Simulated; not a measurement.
A set of 12 reactions (ligand exchange), with CCSD(T)/CBS values in kJ/mol:

```
                                                                            reaction      ΔE
                              `BSC(=C)Cl` + `[SH][GeH3]` → `B[S][GeH3]` + `C=C(S)Cl`     2.7
                                                   `CC[Si]C` + H₂S → `CC[Si]S` + CH₄  -125.2
                                        `C[S][Zn][OH]` + NH₃ → `C[S][Zn][NH2]` + H₂O    23.3
                              `[AlH2][S]BS` + `O[SiH3]` → `[SiH3]OBS` + `[AlH2][SH]`   -58.7
       `[SiH3][O][Cd][Cl]` + `[SiH3]C[AsH2]` → `[SiH3]C[AsH][SiH3]` + `[OH][Cd][Cl]`    77.8
                                           `Cl[BH][SbH2]` + HBr → `ClBBr` + `[SbH3]`   -71.3
                                                  `Cl[Si]Br` + NH₃ → `N[Si]Cl` + HBr    14.4
               `C[SiH2][SiH](C)F` + `N[SiH](O)O` → `C[SiH](F)N[SiH](O)O` + `C[SiH3]`   -93.8
                       `CO[SiH2][SiH3]` + `N=C(O)F` → `O/C(F)=N/[SiH3]` + `CO[SiH3]`   -52.5
                                           `[CH3][Sn][F]` + H–F → `[F][Sn][F]` + CH₄  -146.2
 `N[Si@H](Cl)O[Si@@H](N)O` + `N[SiH](N)F` → `N[Si@H](O)N[Si@@H](N)F` + `N[SiH](O)Cl`    49.7
`[SiH3][CH2][AlH][SiH3]` + `[OH][Ge][OH]` → `[OH][Ge][O][SiH3]` + `[CH3][AlH][SiH3]`   -98.6
```

Isolated molecules relaxed with PBE0-D4/def2-TZVP; ΔE leaves out vibrations. CBS: MP2 limit from def2 TZ/QZ plus the TZ coupled-cluster correction, frozen cores. This one scheme is used for every species. Functionals use def2-TZVPP. Elements past krypton have def2 core potentials. For As, Br, Cd, Ge, Sb, Sn outer-core shells are correlated without core-valence functions, which leaves a few kJ/mol of doubt a bond. Scalar relativity is left out up to krypton. One conformer a species, not always the lowest.

(1) Give the mean, mean absolute and largest difference (level minus CCSD(T)/CBS, kJ/mol) for: PBE-D4, r2SCAN-D4, ωB97X-V, B2PLYP, PBE, r2SCAN, PBE0, MP2/def2-TZVPP, SCS-MP2/def2-TZVPP, CCSD/def2-TZVPP, MP2/def2-QZVPP, HF/CBS(def2), MP2/CBS(def2), CCSD/CBS(def2). (An estimate is asked.)

The largest T1 diagnostic in the set is 0.017, for `[F][Sn][F]` (customary mark 0.02).

CCSD(T)/CBS is a level of theory with its own doubt, and the functionals carry their triple-zeta basis error, so these figures describe this set and don't rank the functionals.

Answers

(1) Computed: 
| level | mean | mean absolute | largest |
| --- | --- | --- | --- |
| PBE-D4 | 1.4 | 10.0 | -21.2 |
| r2SCAN-D4 | -1.8 | 4.0 | -13.9 |
| ωB97X-V | -1.3 | 3.3 | -11.6 |
| B2PLYP | -2.6 | 4.5 | -12.6 |
| PBE | 1.2 | 10.0 | 22.5 |
| r2SCAN | -1.8 | 4.1 | -14.6 |
| PBE0 | 1.2 | 5.8 | 15.1 |
| MP2/def2-TZVPP | -2.0 | 4.2 | -10.2 |
| SCS-MP2/def2-TZVPP | -2.4 | 4.7 | 12.3 |
| CCSD/def2-TZVPP | -0.4 | 4.1 | 10.1 |
| MP2/def2-QZVPP | -1.8 | 3.0 | -10.9 |
| HF/CBS(def2) | -3.5 | 15.2 | 35.5 |
| MP2/CBS(def2) | -1.6 | 3.2 | -10.6 |
| CCSD/CBS(def2) | 0.0 | 2.0 | -4.5 |

Wall-clock times of runs on species here (2 to 15 atoms): PBE-D4/def2-TZVPP single point (45 runs), 0.2 to 4.8 s each on 2 to 4 threads, plus one NVIDIA H100 GPU for 3 of the runs; r2SCAN-D4/def2-TZVPP single point (45 runs), 0.45 to 10 s each on 2 to 4 threads, plus one NVIDIA H100 GPU for 3 of the runs; wB97X-V/def2-TZVPP single point (45 runs), 0.4 to 16 s each on 2 to 4 threads, plus one NVIDIA H100 GPU for 3 of the runs; MP2/def2-QZVPP single point (29 runs), 4.3 to 45 s each on 2 to 4 threads, plus one NVIDIA H100 GPU for 3 of the runs; PBE0-D4/def2-TZVP relaxation (45 runs), 0.6 s to 2.5 min each on 2 to 4 threads, plus one NVIDIA H100 GPU for 3 of the runs; PBE0-D4/def2-TZVP vibrational analysis (39 runs), 0.8 s to 6.8 min each on 2 to 4 threads. They ran on various AMD EPYC, Arm Neoverse and Intel Xeon processors (where recorded). Some hosts and some GPUs were shared with other jobs. The program was a development build.
